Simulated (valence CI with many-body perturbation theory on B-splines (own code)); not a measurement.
# E1 transitions of Cm LXXXIII

Computed by valence CI with perturbative core correlation (CI+MBPT): four valence electrons over a frozen Dirac-Fock core [Ne], a basis of 11 s, 11 p, 10 d, 8 f, 5 g, 2 h functions for each j, with the one-electron correlation potential Σ1, the two-electron term Σ2, the three-electron term Σ3, Breit, model QED; selected CI, second order for the rest, scaled by the run's own slope (own B-spline code, finite nucleus).

No measured spectrum was set against this ion. As an estimate, large intervals hold to a few tenths of a per cent, small ones and those within an open d or f shell to about a per cent. Among the levels kept, up to 600 cm⁻¹ of a level comes from second order outside the variational space, and about a tenth of that is noise between levels of different J, which matters for small intervals.

Lines 101 to 150 of 542 in falling wavelength, among levels below 40085 × 10³ cm⁻¹, chosen from the strongest by gf and those to the six lowest levels. Wavelengths and rates use the calculated energies. Electric multipoles are in the length gauge, E1 and E2 with the static RPA response of the core. Weak lines are less certain than strong ones. Lines between different terms over intervals too small for the method are left out, as are lines whose strength nearly cancels. The highest levels of a list are the least certain.

Levels are named by their leading jj configuration (3d3/2^4 stands for four electrons in 3d with j = 3/2), which in mixed levels can hold well under half, so a name can repeat and another be missing. Letters in brackets count levels of one name in rising energy.

| λ vac (nm) | Upper | Lower | A (s⁻¹) | log gf | Branch % |
| --- | --- | --- | --- | --- | --- |
| 2.122 | (3s 3p1/2 3d5/2^2) J=2 [b] | (3s 3p1/2 3p3/2 3d5/2) J=3 [d] | 2.32e+11 | -1.11 | 7.4 |
| 2.121 | (3s 3p1/2 3d5/2^2) J=2 [b] | (3s 3p1/2 3p3/2 3d5/2) J=1 [c] | 2.98e+11 | -1.00 | 9.5 |
| 2.120 | (3s 3p1/2 3d3/2 3d5/2) J=2 [d] | (3s 3p1/2 3p3/2 3d3/2) J=1 [d] | 5.32e+11 | -0.75 | 1.2 |
| 2.120 | (3p1/2^2 3d3/2 3d5/2) J=4 | (3p1/2^2 3p3/2 3d3/2) J=3 | 4.62e+11 | -0.55 | 35.0 |
| 2.116 | (3s 3p1/2 3p3/2 3d5/2) J=3 [c] | (3s 3p1/2 3p3/2^2) J=2 [b] | 1.74e+11 | -1.09 | 1.0 |
| 2.116 | (3s 3p1/2 3d5/2^2) J=1 [a] | (3s 3p1/2 3p3/2 3d5/2) J=1 [c] | 5.21e+11 | -0.98 | 15.7 |
| 2.115 | (3p1/2^2 3d3/2 3d5/2) J=3 | (3s 3p1/2 3d3/2^2) J=2 [b] | 3.40e+11 | -0.80 | 27.8 |
| 2.110 | (3s^2 3p3/2 3d5/2) J=2 | (3s^2 3p3/2^2) J=2 | 7.66e+11 | -0.59 | 83.6 |
| 2.109 | (3s 3p1/2 3d5/2^2) J=4 [a] | (3s 3p1/2 3p3/2 3d5/2) J=3 [a] | 1.25e+12 | -0.13 | 50.1 |
| 2.109 | (3s^2 3d3/2 3d5/2) J=3 | (3s^2 3p3/2 3d3/2) J=2 | 1.04e+12 | -0.31 | 2.1 |
| 2.102 | (3s 3p1/2 3p3/2 3d5/2) J=0 | (3s 3p1/2 3p3/2^2) J=1 [b] | 1.24e+12 | -1.09 | 28.6 |
| 2.102 | (3s 3p1/2 3d3/2 3d5/2) J=3 [b] | (3s 3p1/2 3p3/2 3d3/2) J=2 [b] | 5.03e+11 | -0.63 | 18.0 |
| 2.102 | (3s 3p1/2 3d3/2 3d5/2) J=3 [a] | (3s 3p1/2 3p3/2 3d3/2) J=3 [a] | 1.71e+11 | -1.10 | 12.7 |
| 2.101 | (3s 3p1/2 3d5/2^2) J=2 [a] | (3s 3p1/2 3p3/2 3d5/2) J=1 [a] | 3.21e+11 | -0.97 | 12.7 |
| 2.101 | (3s 3p1/2 3d5/2^2) J=5 | (3s 3p1/2 3p3/2 3d5/2) J=4 [b] | 7.70e+11 | -0.25 | 39.1 |
| 2.098 | (3s 3p1/2 3d3/2 3d5/2) J=3 [d] | (3s 3p1/2 3p3/2 3d3/2) J=2 [d] | 6.58e+11 | -0.52 | 1.8 |
| 2.094 | (3p1/2^2 3p3/2 3d5/2) J=4 | (3s 3p1/2 3p3/2 3d3/2) J=3 [a] | 1.92e+11 | -0.94 | 3.4 |
| 2.092 | (3s^2 3p1/2 3d5/2) J=2 | (3s^2 3p1/2 3p3/2) J=2 | 1.57e+11 | -1.29 | 12.0 |
| 2.092 | (3p1/2^2 3p3/2 3d5/2) J=2 | (3p1/2^2 3p3/2^2) J=2 | 5.03e+11 | -0.78 | 6.6 |
| 2.091 | (3s 3p3/2^2 3d5/2) J=1 [b] | (3s 3p3/2^3) J=1 | 1.40e+12 | -0.56 | 3.1 |
| 2.089 | (3s 3p1/2^2 3d5/2) J=2 | (3s 3p1/2^2 3p3/2) J=1 | 7.30e+11 | -0.62 | 64.3 |
| 2.086 | (3s^2 3d5/2^2) J=2 | (3s^2 3p3/2 3d5/2) J=3 | 3.34e+11 | -0.96 | 12.5 |
| 2.083 | (3s 3p1/2 3p3/2 3d5/2) J=3 [b] | (3s 3p1/2 3p3/2^2) J=3 | 8.11e+11 | -0.43 | 21.1 |
| 2.081 | (3s 3p1/2 3p3/2 3d5/2) J=2 [a] | (3s 3p1/2 3p3/2^2) J=2 [a] | 7.50e+11 | -0.61 | 19.2 |
| 2.080 | (3s 3p1/2 3d5/2^2) J=4 [b] | (3s 3p1/2 3p3/2 3d5/2) J=4 [c] | 4.74e+11 | -0.56 | 20.2 |
| 2.080 | (3s^2 3p1/2 3d5/2) J=3 | (3s^2 3p1/2 3p3/2) J=2 | 1.02e+12 | -0.33 | 100.0 |
| 2.080 | (3s 3p1/2 3d3/2 3d5/2) J=1 [c] | (3s^2 3d3/2^2) J=0 [a] | 4.24e+11 | -1.08 | 0.9 |
| 2.076 | (3s 3p1/2 3d3/2 3d5/2) J=3 [c] | (3s 3p1/2 3p3/2 3d3/2) J=2 [c] | 1.05e+12 | -0.33 | 3.1 |
| 2.075 | (3p1/2^2 3d3/2 3d5/2) J=2 | (3p1/2^2 3p3/2 3d3/2) J=1 | 5.20e+11 | -0.78 | 40.1 |
| 2.070 | (3s 3p1/2 3d5/2^2) J=1 [b] | (3s 3p1/2 3p3/2 3d5/2) J=2 [d] | 8.47e+11 | -0.79 | 25.5 |
| 2.068 | (3s 3p1/2 3d5/2^2) J=4 [b] | (3s 3p1/2 3p3/2 3d5/2) J=3 [c] | 1.63e+11 | -1.03 | 6.9 |
| 2.066 | (3s 3p1/2 3d3/2 3d5/2) J=2 [b] | (3s 3p1/2 3p3/2 3d3/2) J=2 [b] | 5.77e+11 | -0.73 | 24.1 |
| 2.064 | (3s^2 3d3/2 3d5/2) J=2 | (3s^2 3p3/2 3d3/2) J=2 | 4.69e+11 | -0.82 | 1.0 |
| 2.063 | (3s 3p1/2 3d3/2 3d5/2) J=1 [c] | (3s 3p1/2 3p3/2 3d3/2) J=1 [d] | 3.86e+11 | -1.13 | 0.8 |
| 2.062 | (3s 3p1/2 3p3/2 3d5/2) J=4 [b] | (3s 3p1/2 3p3/2^2) J=3 | 7.10e+11 | -0.39 | 28.7 |
| 2.060 | (3s 3p1/2 3p3/2 3d5/2) J=2 [d] | (3s 3p1/2 3p3/2^2) J=1 [b] | 1.34e+12 | -0.37 | 4.2 |
| 2.060 | (3p1/2^2 3p3/2 3d5/2) J=1 | (3p1/2^2 3p3/2^2) J=0 | 8.32e+11 | -0.80 | 16.8 |
| 2.059 | (3s^2 3p3/2 3d5/2) J=1 | (3s^2 3p3/2^2) J=0 | 1.23e+12 | -0.63 | 75.7 |
| 2.058 | (3s 3p1/2 3d5/2^2) J=2 [b] | (3s 3p1/2 3p3/2 3d5/2) J=1 [b] | 2.67e+11 | -1.07 | 8.5 |
| 2.057 | (3s 3p1/2 3d5/2^2) J=3 [b] | (3s 3p1/2 3p3/2 3d5/2) J=3 [c] | 3.10e+11 | -0.86 | 8.7 |
| 2.056 | (3s 3p1/2 3d3/2 3d5/2) J=2 [a] | (3s 3p1/2 3p3/2 3d3/2) J=1 [a] | 5.07e+11 | -0.79 | 18.6 |
| 2.056 | (3s^2 3d3/2 3d5/2) J=2 | (3s^2 3p3/2 3d3/2) J=1 | 8.37e+11 | -0.58 | 1.7 |
| 2.052 | (3s 3p3/2^2 3d5/2) J=2 [a] | (3s 3p3/2^3) J=2 | 1.58e+12 | -0.30 | 12.4 |
| 2.051 | (3s 3p1/2 3d5/2^2) J=3 [a] | (3s 3p1/2 3p3/2 3d5/2) J=2 [b] | 2.49e+11 | -0.96 | 10.6 |
| 2.051 | (3s^2 3p1/2 3d5/2) J=2 | (3s^2 3p1/2 3p3/2) J=1 | 1.15e+12 | -0.44 | 88.0 |
| 2.051 | (3s 3p3/2^2 3d5/2) J=3 [b] | (3s 3p3/2^3) J=2 | 3.12e+11 | -0.86 | 1.1 |
| 2.049 | (3s 3p1/2^2 3d5/2) J=3 | (3s 3p1/2^2 3p3/2) J=2 | 9.62e+11 | -0.37 | 89.9 |
| 2.046 | (3s 3p1/2 3p3/2 3d5/2) J=2 [c] | (3s 3p1/2 3p3/2^2) J=1 [a] | 1.17e+12 | -0.44 | 19.4 |
| 2.046 | (3p1/2^2 3d3/2 3d5/2) J=1 | (3p1/2^2 3p3/2 3d3/2) J=1 | 4.26e+11 | -1.10 | 31.1 |
| 2.044 | (3s 3p1/2 3p3/2 3d5/2) J=2 [b] | (3s 3p1/2 3p3/2^2) J=3 | 2.67e+11 | -1.08 | 4.5 |

Cost: the calculation behind this needed 87 s of wall time on one thread of Intel Xeon Platinum 8559C (Emerald Rapids). The host was shared, so the time is rough.
